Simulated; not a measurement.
## Nudged elastic band run: C₃H₈AlFSi

input.yaml

```yaml
crystal:
  periodic: [false, false, false]
  atoms:
    - { symbol: C, position_ang: [-0.276434, -0.954747, 2.41479] }
    - { symbol: Al, position_ang: [1.206173, -0.459892, 1.237737] }
    - { symbol: F, position_ang: [2.773957, -0.65554, 1.83571] }
    - { symbol: Si, position_ang: [0.962257, 0.413468, -0.987861] }
    - { symbol: C, position_ang: [-0.62665, -0.064536, -1.954405] }
    - { symbol: C, position_ang: [-0.669613, 1.33954, -1.396798] }
    - { symbol: H, position_ang: [-1.271865, -0.830927, 1.941449] }
    - { symbol: H, position_ang: [-0.17928, -2.013311, 2.738376] }
    - { symbol: H, position_ang: [-0.259145, -0.336378, 3.338076] }
    - { symbol: H, position_ang: [2.089569, 0.805813, -1.898137] }
    - { symbol: H, position_ang: [-0.50431, -0.179493, -3.044832] }
    - { symbol: H, position_ang: [-1.302389, -0.81702, -1.514282] }
    - { symbol: H, position_ang: [-1.37309, 1.54559, -0.572517] }
    - { symbol: H, position_ang: [-0.582081, 2.178234, -2.108207] }
basis:
  gaussian: { orbitals: def2-SVP }
hamiltonian:
  xc: pbe
neb:
  order_check: false
  images: 5
  f_tol: 0.05
  max_iterations: 60
  final_atoms:
    - { symbol: C, position_ang: [0.84322896, -1.12373144, 2.86310021] }
    - { symbol: Al, position_ang: [-0.20542448, -0.51972821, 1.32683034] }
    - { symbol: F, position_ang: [-1.89005566, -0.56647664, 1.46966723] }
    - { symbol: Si, position_ang: [0.54563129, 0.31045169, -0.80236888] }
    - { symbol: C, position_ang: [-0.60417763, 0.09595462, -2.32443376] }
    - { symbol: C, position_ang: [-0.60047141, 1.50361666, -1.77502676] }
    - { symbol: H, position_ang: [1.93472751, -1.13506886, 2.66727785] }
    - { symbol: H, position_ang: [0.66119726, -0.46170538, 3.7372174] }
    - { symbol: H, position_ang: [0.53651951, -2.14696047, 3.16846769] }
    - { symbol: H, position_ang: [1.9913886, 0.45461606, -1.18436027] }
    - { symbol: H, position_ang: [-0.0985951, -0.08167032, -3.2887647] }
    - { symbol: H, position_ang: [-1.51976545, -0.50443207, -2.1932665] }
    - { symbol: H, position_ang: [-1.51354053, 1.86024326, -1.26987866] }
    - { symbol: H, position_ang: [-0.09356386, 2.28569208, -2.3653622] }
  initial_path:
    images:
      - { positions_ang: [[-0.276434, -0.954747, 2.41479], [1.206173, -0.459892, 1.237737], [2.773957, -0.65554, 1.83571], [0.962257, 0.413468, -0.987861], [-0.62665, -0.064536, -1.954405], [-0.669613, 1.33954, -1.396798], [-1.271865, -0.830927, 1.941449], [-0.17928, -2.013311, 2.738376], [-0.259145, -0.336378, 3.338076], [2.089569, 0.805813, -1.898137], [-0.50431, -0.179493, -3.044832], [-1.302389, -0.81702, -1.514282], [-1.37309, 1.54559, -0.572517], [-0.582081, 2.178234, -2.108207]] }
      - { positions_ang: [[-0.26270013, -1.04492464, 2.33368858], [1.20079585, -0.38408624, 1.24421264], [2.73128099, -0.37435483, 1.94755583], [0.99859511, 0.40726436, -0.99695053], [-0.67123687, -0.03372, -1.8391786], [-0.60961457, 1.39325778, -1.41172793], [-1.20910929, -1.01431534, 1.76440433], [-0.08325748, -2.06006304, 2.66420219], [-0.40850161, -0.42293508, 3.23190492], [2.03983721, 0.55604445, -1.95110242], [-0.61461367, -0.21423479, -2.90645534], [-1.33750515, -0.67142265, -1.27882461], [-1.26027507, 1.6932916, -0.57478646], [-0.52659633, 2.14099943, -2.1978436]] }
      - { positions_ang: [[-0.24896626, -1.13510228, 2.25258716], [1.19541871, -0.30828048, 1.25068827], [2.68860499, -0.09316967, 2.05940166], [1.03493321, 0.40106072, -1.00604005], [-0.71582373, -0.00290401, -1.72395219], [-0.54961614, 1.44697557, -1.42665786], [-1.14635359, -1.19770368, 1.58735965], [0.01276504, -2.10681508, 2.59002838], [-0.55785821, -0.50949216, 3.12573384], [1.99010541, 0.30627591, -2.00406785], [-0.72491733, -0.24897659, -2.76807868], [-1.3726213, -0.52582531, -1.04336722], [-1.14746014, 1.8409932, -0.57705591], [-0.47111166, 2.10376486, -2.2874802]] }
      - { positions_ang: [[-0.23523239, -1.22527992, 2.17148573], [1.19004156, -0.23247472, 1.25716391], [2.64592898, 0.1880155, 2.1712475], [1.07127132, 0.39485708, -1.01512958], [-0.7604106, 0.02791199, -1.60872579], [-0.48961771, 1.50069335, -1.44158779], [-1.08359788, -1.38109202, 1.41031498], [0.10878756, -2.15356712, 2.51585458], [-0.70721482, -0.59604925, 3.01956276], [1.94037362, 0.05650736, -2.05703327], [-0.835221, -0.28371838, -2.62970202], [-1.40773745, -0.38022796, -0.80790984], [-1.03464521, 1.98869479, -0.57932537], [-0.41562699, 2.06653028, -2.3771168]] }
      - { positions_ang: [[0.12425473, -1.19143043, 2.40202389], [0.72488622, -0.32822588, 1.28038605], [1.1339341, -0.06348188, 1.93738741], [0.89605798, 0.36672195, -0.94420935], [-0.70833294, 0.05059287, -1.84729511], [-0.52656895, 1.50166779, -1.55273411], [-0.07748942, -1.2990843, 1.8293026], [0.29292412, -1.58961321, 2.92297552], [-0.29263671, -1.11301965, 3.06919774], [1.95737861, 0.18921026, -1.76614227], [-0.58967903, -0.21636902, -2.84938958], [-1.44508012, -0.42162933, -1.26969539], [-1.19427698, 1.94587761, -0.8095098], [-0.30827261, 2.13958422, -2.3731986]] }
      - { positions_ang: [[0.48374184, -1.15758093, 2.63256205], [0.25973087, -0.42397704, 1.30360819], [-0.37806078, -0.31497926, 1.70352732], [0.72084463, 0.33858682, -0.87328911], [-0.65625529, 0.07327374, -2.08586444], [-0.56352018, 1.50264222, -1.66388043], [0.92861905, -1.21707658, 2.24829023], [0.47706069, -1.02565929, 3.33009646], [0.1219414, -1.62999006, 3.11883271], [1.97438361, 0.32191316, -1.47525127], [-0.34413706, -0.14901967, -3.06907714], [-1.48242279, -0.4630307, -1.73148094], [-1.35390875, 1.90306044, -1.03969423], [-0.20091824, 2.21263815, -2.3692804]] }
      - { positions_ang: [[0.84322896, -1.12373144, 2.86310021], [-0.20542448, -0.51972821, 1.32683034], [-1.89005566, -0.56647664, 1.46966723], [0.54563129, 0.31045169, -0.80236888], [-0.60417763, 0.09595462, -2.32443376], [-0.60047141, 1.50361666, -1.77502676], [1.93472751, -1.13506886, 2.66727785], [0.66119726, -0.46170538, 3.7372174], [0.53651951, -2.14696047, 3.16846769], [1.9913886, 0.45461606, -1.18436027], [-0.0985951, -0.08167032, -3.2887647], [-1.51976545, -0.50443207, -2.1932665], [-1.51354053, 1.86024326, -1.26987866], [-0.09356386, 2.28569208, -2.3653622]] }
```

Run as:

```bash
$ dft run input.yaml --threads 2 --pin off --max-ram 3072MiB --backend cpu --events-out ev --progress --plain --runs-dir out
```

Output, in part (warnings, iteration lines, the closing report on the highest movable image, with atoms numbered from 0):

```
NEB end point (image 0): max|allowed force component| = 7.692e-3 eV/Å (the criterion of neb.relax_end_points is 1.000e-2)
NEB end point (image 6): max|allowed force component| = 1.028e-2 eV/Å (the criterion of neb.relax_end_points is 1.000e-2)
NEB iter   1: max|band force component| = 4.348e2 eV/Å  barrier→ = 141.8997 eV  barrier← = 141.8994 eV  Δτ_max = 0.2000 Å  (393 SCF iters)
NEB iter   2: max|band force component| = 1.135e2 eV/Å  barrier→ = 52.1963 eV  barrier← = 52.1960 eV  Δτ_max = 0.2000 Å  (189 SCF iters)
NEB iter   3: max|band force component| = 6.404e1 eV/Å  barrier→ = 27.8450 eV  barrier← = 27.8447 eV  Δτ_max = 0.2000 Å  (171 SCF iters)
NEB iter   4: max|band force component| = 2.838e1 eV/Å  barrier→ = 15.5891 eV  barrier← = 15.5888 eV  Δτ_max = 0.2000 Å  (163 SCF iters)
NEB iter   5: max|band force component| = 1.338e1 eV/Å  barrier→ = 9.4009 eV  barrier← = 9.4007 eV  Δτ_max = 0.1986 Å  (161 SCF iters)
NEB iter   6: max|band force component| = 7.997e0 eV/Å  barrier→ = 5.5913 eV  barrier← = 5.5910 eV  Δτ_max = 0.1977 Å  (163 SCF iters)
NEB iter   7: max|band force component| = 4.970e0 eV/Å  barrier→ = 3.5502 eV  barrier← = 3.5499 eV  Δτ_max = 0.2000 Å  (160 SCF iters)
NEB iter   8: max|band force component| = 4.125e0 eV/Å  barrier→ = 2.7772 eV  barrier← = 2.7769 eV  Δτ_max = 0.2000 Å  (159 SCF iters)
NEB iter   9: max|band force component| = 3.009e0 eV/Å  barrier→ = 1.5106 eV  barrier← = 1.5104 eV  Δτ_max = 0.1957 Å  (158 SCF iters)
NEB iter  10: max|band force component| = 1.602e0 eV/Å  barrier→ = 0.7294 eV  barrier← = 0.7292 eV  Δτ_max = 0.1958 Å  (157 SCF iters)
NEB iter  11: max|band force component| = 6.185e-1 eV/Å  barrier→ = 0.3425 eV  barrier← = 0.3423 eV  Δτ_max = 0.2000 Å  (157 SCF iters)
NEB iter  12: max|band force component| = 9.315e-1 eV/Å  barrier→ = 0.1942 eV  barrier← = 0.1939 eV  Δτ_max = 0.0995 Å  (155 SCF iters)
NEB iter  13: max|band force component| = 3.489e-1 eV/Å  barrier→ = 0.1484 eV  barrier← = 0.1481 eV  CI = image 4  Δτ_max = 0.0998 Å  (153 SCF iters)
NEB iter  14: max|band force component| = 1.637e-1 eV/Å  barrier→ = 0.1315 eV  barrier← = 0.1312 eV  CI = image 3  Δτ_max = 0.1175 Å  (148 SCF iters)
NEB iter  15: max|band force component| = 1.324e-1 eV/Å  barrier→ = 0.1312 eV  barrier← = 0.1309 eV  CI = image 3  Δτ_max = 0.0642 Å  (150 SCF iters)
NEB iter  16: max|band force component| = 8.339e-2 eV/Å  barrier→ = 0.1309 eV  barrier← = 0.1306 eV  CI = image 3  Δτ_max = 0.0415 Å  (147 SCF iters)
NEB iter  17: max|band force component| = 4.178e-2 eV/Å  barrier→ = 0.1307 eV  barrier← = 0.1305 eV  CI = image 3  Δτ_max = 0.0000 Å  (304 SCF iters)
Total energy: -20410.21758537 eV, -750.0616617200 hartree
Atom 0 at     0.057903    -1.617152     2.470027 Å, force     0.008063    -0.000964     0.001296 eV/Å
Atom 1 at     0.829252    -0.159363     1.417647 Å, force    -0.002798    -0.002198     0.000845 eV/Å
Atom 2 at     1.659036     1.022745     2.294839 Å, force     0.001738     0.001868     0.002248 eV/Å
Atom 3 at     0.689715     0.156799    -0.991199 Å, force     0.001592    -0.000748    -0.001585 eV/Å
Atom 4 at    -1.011816     0.361348    -1.827912 Å, force     0.001936    -0.000616    -0.008000 eV/Å
Atom 5 at    -0.207375     1.656092    -1.743412 Å, force    -0.008200     0.011414     0.011171 eV/Å
Atom 6 at    -0.357452    -2.431452     1.842795 Å, force    -0.001517    -0.000909     0.002242 eV/Å
Atom 7 at     0.819013    -2.052179     3.152378 Å, force    -0.005563     0.000305    -0.001609 eV/Å
Atom 8 at    -0.762421    -1.231844     3.113946 Å, force     0.001145    -0.000237    -0.001933 eV/Å
Atom 9 at     1.717493    -0.441294    -1.912485 Å, force     0.000303    -0.000525     0.000850 eV/Å
Atom 10 at    -1.136144    -0.093454    -2.825536 Å, force    -0.002288     0.000374    -0.001101 eV/Å
Atom 11 at    -1.927064     0.290813    -1.215348 Å, force     0.000820    -0.002605     0.003115 eV/Å
Atom 12 at    -0.579789     2.441074    -1.063078 Å, force     0.002434     0.001368    -0.005958 eV/Å
Atom 13 at     0.196749     2.068669    -2.683564 Å, force     0.002333    -0.006527    -0.001581 eV/Å
Dipole moment:    -0.221814    -0.256834    -0.058890 e Å
```

The forces met the threshold. A vibrational analysis at the climbing image gives one clearly imaginary mode, 50i cm⁻¹: a first-order saddle point.

Final band (atoms are numbered from 1 in the order of the input):

```json
{"image": "0", "path coordinate (Å)": "0.00", "energy (kJ/mol)": "0.0", "dihedral F3–Al2–Si4–C5 (°)": "153"}
{"image": "1", "path coordinate (Å)": "1.50", "energy (kJ/mol)": "2.5", "dihedral F3–Al2–Si4–C5 (°)": "178"}
{"image": "2", "path coordinate (Å)": "3.00", "energy (kJ/mol)": "8.9", "dihedral F3–Al2–Si4–C5 (°)": "-151"}
{"image": "3", "path coordinate (Å)": "4.50", "energy (kJ/mol)": "12.6", "dihedral F3–Al2–Si4–C5 (°)": "-118"}
{"image": "4", "path coordinate (Å)": "5.89", "energy (kJ/mol)": "9.4", "dihedral F3–Al2–Si4–C5 (°)": "-87"}
{"image": "5", "path coordinate (Å)": "7.27", "energy (kJ/mol)": "2.8", "dihedral F3–Al2–Si4–C5 (°)": "-56"}
{"image": "6", "path coordinate (Å)": "8.65", "energy (kJ/mol)": "0.0", "dihedral F3–Al2–Si4–C5 (°)": "-27"}
```

Run time: 7.7 min on 2 threads of Arm Neoverse N1 (shared host), peak memory 0.18 GiB.
